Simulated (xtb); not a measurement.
Intended: H₉Si₄, charge +1, singlet, geometry from GFN2-xTB (a state made from the parent by changing its charge), atoms displaced at random by about 0.06 Å a coordinate, GFN2-xTB (xtb).

The xtb input:
```
$ xtb mol.xyz --gfn 2 --chrg 1 --uhf 0 --hess --json

# file mol.xyz
13

Si    -0.63050142     2.31770467    -0.06704886
Si    -0.08678021    -0.05339793     0.05639307
Si     2.29973836    -0.61342226     0.28402983
Si    -1.61866450    -1.76297981    -0.43471953
H     -0.04329842     2.82156391    -1.16979249
H     -0.12308523     2.78664627     1.39265260
H     -2.05215263     2.35662309    -0.12188715
H      3.09433058     0.31023513    -0.52841738
H      2.42866004    -2.01325522     0.05301357
H      2.56799422    -0.23277235     1.74193025
H     -1.10143724    -2.92914295     0.36928319
H     -1.69731698    -1.81500685    -1.77755084
H     -2.86097160    -1.35845472     0.18503541
```

Output, abridged:

```
   ID    Z sym.   atoms
    1   14 Si     1-4
    2    1 H      5-13

           -------------------------------------------------
          |                Calculation Setup                |
           -------------------------------------------------

           -------------------------------------------------
          |                 G F N 2 - x T B                 |
           -------------------------------------------------

          ...................................................
          :                      SETUP                      :
          :.................................................:
          :  # basis functions                  49          :
          :  # atomic orbitals                  45          :
          :  # shells                           21          :
          :  # electrons                        24          :
          :  max. iterations                   250          :
          :  Hamiltonian                  GFN2-xTB          :
          :  restarted?                      false          :
          :  GBSA solvation                  false          :
          :  PC potential                    false          :
          :  electronic temp.          300.0000000     K    :
          :  accuracy                    1.0000000          :
          :  -> integral cutoff          0.2500000E+02      :
          :  -> integral neglect         0.1000000E-07      :
          :  -> SCF convergence          0.1000000E-05 Eh   :
          :  -> wf. convergence          0.1000000E-03 e    :
          :  Broyden damping             0.4000000          :
          :  net charge                          1          :
          :  unpaired electrons                  0          :
          ...................................................

 iter      E             dE          RMSdq      gap      omega  full diag
   1    -11.0456068 -0.110456E+02  0.954E+00    1.60       0.0  T
   2    -11.1490781 -0.103471E+00  0.647E+00    1.57       1.0  T
   3    -11.1487590  0.319109E-03  0.359E+00    1.58       1.0  T
   4    -11.1307962  0.179628E-01  0.307E+00    2.18       1.0  T
   5    -11.1529960 -0.221998E-01  0.471E-01    1.81       1.0  T
   6    -11.1533217 -0.325713E-03  0.162E-01    1.85       1.0  T
   7    -11.1533371 -0.153835E-04  0.548E-02    1.85       1.0  T
   8    -11.1533382 -0.107057E-05  0.582E-02    1.86       1.0  T
   9    -11.1533399 -0.169124E-05  0.142E-02    1.86       2.0  T
[...]
         :: total energy             -11.034783301431 Eh    ::
[...]
       5    244.77    -0.52711 ( 99.83%)    -0.58598 (  0.17%)    -0.52721
   ------------------------------------------------------------------------

   temp. (K)  partition function   enthalpy   heat capacity  entropy
                                   cal/mol     cal/K/mol   cal/K/mol   J/K/mol
 298.15  VIB   387.                 3707.750     23.095     22.068
         ROT  0.535E+06              888.752      2.981     29.194
         INT  0.207E+09             4596.503     26.076     51.263
         TR   0.129E+28             1481.254      4.968     40.278
         TOT                        6077.7566    31.0437    91.5407   383.0063

       T/K    H(0)-H(T)+PV         H(T)/Eh          T*S/Eh         G(T)/Eh
   ------------------------------------------------------------------------
    298.15    0.968552E-02    0.803607E-01    0.434939E-01    0.368668E-01
   ------------------------------------------------------------------------

         :::::::::::::::::::::::::::::::::::::::::::::::::::::
         ::                  THERMODYNAMIC                  ::
         :::::::::::::::::::::::::::::::::::::::::::::::::::::
         :: total free energy         -10.997916530643 Eh   ::
         ::.................................................::
         :: total energy              -11.034783301479 Eh   ::
         :: zero point energy           0.070675188685 Eh   ::
         :: G(RRHO) w/o ZPVE           -0.033808417849 Eh   ::
         :: G(RRHO) contrib.            0.036866770836 Eh   ::
         :::::::::::::::::::::::::::::::::::::::::::::::::::::
imag cut-off (cm-1) :    5.00
 found            5  significant imaginary frequencies
 writing imag mode distorted coords to xtbhess.xyz
 for further optimization.

           -------------------------------------------------
          | TOTAL ENERGY              -11.034783301479 Eh   |
          | TOTAL ENTHALPY            -10.954422591187 Eh   |
          | TOTAL FREE ENERGY         -10.997916530643 Eh   |
          | GRADIENT NORM               0.162165307785 Eh/α |
          | HOMO-LUMO GAP               1.857571564318 eV   |
           -------------------------------------------------
########################################################################
[WARNING] Runtime exception occurred
-1- hessian_numhess: Hessian on incompletely optimized geometry!
########################################################################

normal termination of xtb
```

Q: Diagnose this run.

A: --hess was run on a geometry that wasn't optimised. The run ends without an error, but with the wrong result: -11.03478 Eh against -11.06158 Eh for the correct input (16.81 kcal/mol). Signs: gap 1.86 eV in place of 1.98 eV; gradient norm 0.162 Eh/bohr in place of 0.001 Eh/bohr. Mend: use --ohess.
```diff
-$ xtb mol.xyz --gfn 2 --chrg 1 --uhf 0 --hess --json
+$ xtb mol.xyz --gfn 2 --chrg 1 --uhf 0 --ohess --json
```
